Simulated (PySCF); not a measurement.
## The 23-electron isoelectronic series, non-relativistic

All values are computed (PySCF 2.14, energy differences of UHF-based or UKS calculations, no spin-orbit coupling). Each ion has its own even-tempered basis scaled to its charge (16s10p7d4f3g for the first); frozen: [Ne]. Ionisation energies in eV.

```tsv
ion	configuration	UHF	LDA	PBE	PBE0	r2SCAN	MP2 (outer shells)	NIST (with spin-orbit, Breit and QED)
Os⁵³⁺	[Ar] 3d5 (6S)	5093.1	5088.6	5088.1	5089.8	5090.6	5092.9	5052 ± 5 (t)
Pt⁵⁵⁺	[Ar] 3d5 (6S)	5452.6	5447.8	5447.4	5449.2	5449.9	5452.4	5410 ± 5 (t)
Hg⁵⁷⁺	[Ar] 3d5 (6S)	5824.2	5819.2	5818.8	5820.6	5821.4	5823.9	5780 ± 6 (t)
Pb⁵⁹⁺	[Ar] 3d5 (6S)	6207.9	6202.7	6202.2	6204.2	6205.0	6207.6	6162 ± 7 (t)
Rn⁶³⁺	[Ar] 3d5 (6S)	7011.8	7006.0	7005.6	7007.7	7008.5	7011.4	6964 ± 19 (t)
Ra⁶⁵⁺	[Ar] 3d5 (6S)	7431.9	7425.9	7425.5	7427.6	7428.6	7431.5	7380 ± 30 (t)
Th⁶⁷⁺	[Ar] 3d5 (6S)	7864.0	7857.8	7857.4	7859.5	7860.5	7863.5	7810 ± 40 (t)
U⁶⁹⁺	[Ar] 3d5 (6S)	8308.4	8301.8	8301.5	8303.7	8304.7	8307.8	8260 ± 50 (t)
Np⁷⁰⁺	[Ar] 3d5 (6S)	8535.1	n/a	n/a	n/a	n/a	8534.5	8480 ± 60 (t)
```

Q: Interpolate the row of Po⁶¹⁺.

A: configuration [Ar] 3d5 (6S); UHF 6603.9; LDA 6598.4; PBE 6597.9; PBE0 6599.9; r2SCAN 6600.8; MP2 (outer shells) 6603.5; NIST (with spin-orbit, Breit and QED) 6557 ± 12 (t).

Each ion has its own basis, so a series isn't perfectly smooth.

NIST values marked (s) are semi-empirical, (t) theoretical. Open shells are high-spin determinants of the terms that Hund's rules give; for the heavier ions, far from LS coupling, these are not the ground levels.

All relativistic terms are absent from the calculated values; where these lie close to NIST, scalar and spin-orbit shifts of opposite sign can cancel.
